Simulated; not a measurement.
A structure relaxed at r2SCAN-D4/def2-SVP, charge 0, singlet:

Cartesian coordinates in Å:
```
Hf 2.278 -0.694 -0.772
Hf -2.278 0.694 0.772
Hf -0.768 -2.379 -0.127
Hf 0.768 2.379 0.127
Hf -0.699 0.352 -2.378
Hf 0.698 -0.352 2.378
O 0.456 -1.529 -1.841
O 0.918 -1.423 0.615
O 0.975 0.847 -1.256
O 2.103 0.749 0.974
O -1.556 -0.554 -0.720
O -1.319 -1.145 1.698
O -1.241 1.924 -0.831
O -0.337 1.131 1.362
O 2.651 -2.856 -1.137
O 0.709 -3.930 -0.726
C 1.935 -3.885 -1.012
O 3.818 0.885 -1.055
O 2.856 2.844 -0.482
C 3.799 2.138 -0.930
O 2.707 -0.652 -2.954
O 0.809 0.015 -3.977
C 2.026 -0.311 -3.958
O 3.762 -1.319 0.762
O 2.755 -1.101 2.770
C 3.708 -1.435 2.015
O -3.852 -0.868 0.939
O -2.890 -2.826 0.366
C -3.868 -2.103 0.693
O -2.617 2.839 1.253
O -0.675 3.913 0.842
C -1.866 3.850 1.250
O -3.800 1.203 -0.768
O -2.793 0.985 -2.776
C -3.784 1.198 -2.028
O -2.669 0.768 2.960
O -0.772 0.101 3.984
C -1.950 0.549 3.971
O -1.692 -3.086 -2.022
O -1.648 -1.345 -3.457
C -1.959 -2.516 -3.114
O -0.489 -3.671 1.662
O 0.446 -2.379 3.258
C 0.026 -3.473 2.794
O 0.600 3.637 -1.699
O -0.335 2.345 -3.296
C 0.202 3.403 -2.872
O 1.581 3.120 2.060
O 1.537 1.379 3.495
C 1.732 2.586 3.191
H 0.637 -2.135 -2.571
H 2.938 1.046 1.360
H -1.842 -1.599 2.372
H -1.733 2.688 -1.161
H 2.439 -4.862 -1.185
H 4.718 2.681 -1.240
H 2.555 -0.309 -4.936
H 4.602 -1.871 2.511
H -4.852 -2.613 0.785
H -2.305 4.794 1.640
H -4.749 1.416 -2.535
H -2.408 0.764 4.960
H -2.521 -3.118 -3.861
H 0.109 -4.358 3.462
H 0.328 4.224 -3.610
H 2.085 3.251 4.009
```

(1) Give its formula and point group.

(2) Summarise the bond lengths by kind (pairs closer than 1.2 times the sum of covalent radii, bridged metal pairs left out).

Answers

(1) C₁₂H₁₆Hf₆O₃₂ (started as a model of: Hf6O4(OH)4(O2CH)12). Point group Td (tolerance 0.1 Å).

(2) 48 × Hf–O 2.07 to 2.27 Å; 24 × C–O 1.26 Å; 12 × C–H 1.11 Å; 4 × H–O 0.97 Å.

In the def2 sets Hf takes a core potential; there is no spin–orbit coupling. Single mean-field runs in def2-SVP are fitted with def2-universal-jkfit.

Run time: the r2SCAN-D4/def2-SVP relaxation behind this (66 atoms in its input) took 45 s of wall time on one NVIDIA H100 GPU, with 11 threads of AMD EPYC 7R13. Launch command: `dft run in.yaml --threads 11 --pin off --events-out ev --progress --plain --max-ram 174080MiB --backend cuda --devices 0, --max-vram 75GiB`. The host was shared, so the time is rough. The program was a development build.
